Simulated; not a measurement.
Reactions of CH₅AlBrGa (`[CH3][Al]([GaH2])[Br]`).

Isolated molecules relaxed with PBE0-D4/def2-TZVP; ΔE leaves out vibrations. CCSD(T)/CBS adds triple-zeta CCSD(T) − MP2 to the extrapolated MP2 energy (def2 sets, frozen cores). This one scheme is used for every species. Double bonds are as drawn, so ΔE can hold a change between cis and trans. DFT in def2-TZVPP. B3LYP here is the variant with VWN-RPA as its local correlation; programs differ in this. For Br, Ga outer-core shells are correlated without core-valence functions, which leaves a few kJ/mol of doubt a bond. Scalar relativity is left out up to krypton. One conformer a species, not always the lowest. Close contacts that the SMILES don't draw, and that count in the energies: Ga···N 2.54 Å in `C[CH](N)[GaH2]`; Ga···O 2.20 Å in `O[Si](O)(O)[O][GaH2]`.

```json
{"reaction": "`[CH3][Al]([GaH2])[Br]` + `C[SiH2]O` → `C[SiH](O)[GaH2]` + `[CH3][AlH][Br]`", "MP2/CBS(def2) (kJ/mol)": "27", "ωB97M-V (kJ/mol)": "24", "B3LYP-D4 (kJ/mol)": "25", "CCSD/CBS(def2) (kJ/mol)": "28", "CCSD(T)/CBS(def2) (kJ/mol)": "28"}
{"reaction": "`[CH3][Al]([GaH2])[Br]` + `N#CO` → `N#C[O][GaH2]` + `[CH3][AlH][Br]`", "MP2/CBS(def2) (kJ/mol)": "-85", "ωB97M-V (kJ/mol)": "-80", "B3LYP-D4 (kJ/mol)": "-80", "CCSD/CBS(def2) (kJ/mol)": "-77", "CCSD(T)/CBS(def2) (kJ/mol)": "-77"}
{"reaction": "`[CH3][Al]([GaH2])[Br]` + `CNC(O)F` → `CN[C](O)(F)[GaH2]` + `[CH3][AlH][Br]`", "MP2/CBS(def2) (kJ/mol)": "60", "ωB97M-V (kJ/mol)": "60", "B3LYP-D4 (kJ/mol)": "63", "CCSD/CBS(def2) (kJ/mol)": "67", "CCSD(T)/CBS(def2) (kJ/mol)": "64"}
{"reaction": "`[CH3][Al]([GaH2])[Br]` + `CCN` → `C[CH](N)[GaH2]` + `[CH3][AlH][Br]`", "MP2/CBS(def2) (kJ/mol)": "47", "ωB97M-V (kJ/mol)": "57", "B3LYP-D4 (kJ/mol)": "60", "CCSD/CBS(def2) (kJ/mol)": "60", "CCSD(T)/CBS(def2) (kJ/mol)": "55"}
{"reaction": "`[CH3][Al]([GaH2])[Br]` + `C/C(O)=C/Br` → `[CH3][Al]([Br])[Br]` + `C/C(O)=[CH]/[GaH2]`", "MP2/CBS(def2) (kJ/mol)": "-218", "ωB97M-V (kJ/mol)": "-204", "B3LYP-D4 (kJ/mol)": "-196", "CCSD/CBS(def2) (kJ/mol)": "-207", "CCSD(T)/CBS(def2) (kJ/mol)": "-206"}
{"reaction": "`[CH3][Al]([GaH2])[Br]` + `NC1CO1` → `[CH3][Al]([NH2])[Br]` + `[GaH2][CH]1CO1`", "MP2/CBS(def2) (kJ/mol)": "-106", "ωB97M-V (kJ/mol)": "-91", "B3LYP-D4 (kJ/mol)": "-86", "CCSD/CBS(def2) (kJ/mol)": "-94", "CCSD(T)/CBS(def2) (kJ/mol)": "-94"}
{"reaction": "`[CH3][Al]([GaH2])[Br]` + `PP` → `[CH3][AlH][Br]` + `P[PH][GaH2]`", "MP2/CBS(def2) (kJ/mol)": "-39", "ωB97M-V (kJ/mol)": "-23", "B3LYP-D4 (kJ/mol)": "-17", "CCSD/CBS(def2) (kJ/mol)": "-22", "CCSD(T)/CBS(def2) (kJ/mol)": "-27"}
{"reaction": "`[CH3][Al]([GaH2])[Br]` + `O[Si](O)(O)O` → `O[Si](O)(O)[O][GaH2]` + `[CH3][AlH][Br]`", "MP2/CBS(def2) (kJ/mol)": "-77", "ωB97M-V (kJ/mol)": "-73", "B3LYP-D4 (kJ/mol)": "-63", "CCSD/CBS(def2) (kJ/mol)": "-67", "CCSD(T)/CBS(def2) (kJ/mol)": "-70"}
{"reaction": "`[CH3][Al]([GaH2])[Br]` + `C[CH](C)[Zn][F]` → `C[CH](C)[Al]([CH3])[Br]` + `[F][Zn][GaH2]`", "MP2/CBS(def2) (kJ/mol)": "-46", "ωB97M-V (kJ/mol)": "-52", "B3LYP-D4 (kJ/mol)": "-47", "CCSD/CBS(def2) (kJ/mol)": "-47", "CCSD(T)/CBS(def2) (kJ/mol)": "-45"}
{"reaction": "`[CH3][Al]([GaH2])[Br]` + H₂O → `[OH][GaH2]` + `[CH3][AlH][Br]`", "MP2/CBS(def2) (kJ/mol)": "-47", "ωB97M-V (kJ/mol)": "-46", "B3LYP-D4 (kJ/mol)": "-42", "CCSD/CBS(def2) (kJ/mol)": "-40", "CCSD(T)/CBS(def2) (kJ/mol)": "-40"}
```

Largest T1 diagnostic: 0.016, for `[F][Zn][GaH2]`.

Wall-clock times of runs on species here (3 to 16 atoms): PBE0-D4/def2-TZVPP single point (25 runs), 0.2 to 14 s each on 2 to 8 threads, plus one NVIDIA H100 GPU for 3 of the runs; B3LYP-D4/def2-TZVPP single point (25 runs), 0.25 to 23 s each on 2 to 8 threads, plus one NVIDIA H100 GPU for 3 of the runs; B97M-V/def2-TZVPP single point (23 runs), 0.55 to 20 s each on 2 to 8 threads, plus one NVIDIA H100 GPU for 3 of the runs; CCSD(T)/def2-TZVPP single point (23 runs), 0.3 s to 12 min each on 2 to 4 threads, plus one NVIDIA H100 GPU for 7 of the runs; PBE0-D4/def2-TZVP relaxation (25 runs), 0.8 s to 1.9 min each on 2 to 8 threads, plus one NVIDIA H100 GPU for 5 of the runs; PBE0-D4/def2-TZVP vibrational analysis (23 runs), 0.8 s to 4.6 min each on 2 to 8 threads, plus one NVIDIA H100 GPU for 5 of the runs. They ran on various AMD EPYC, Arm Neoverse and Intel Xeon processors (where recorded). Some hosts and some GPUs were shared, so the times are rough. The program was a development build.
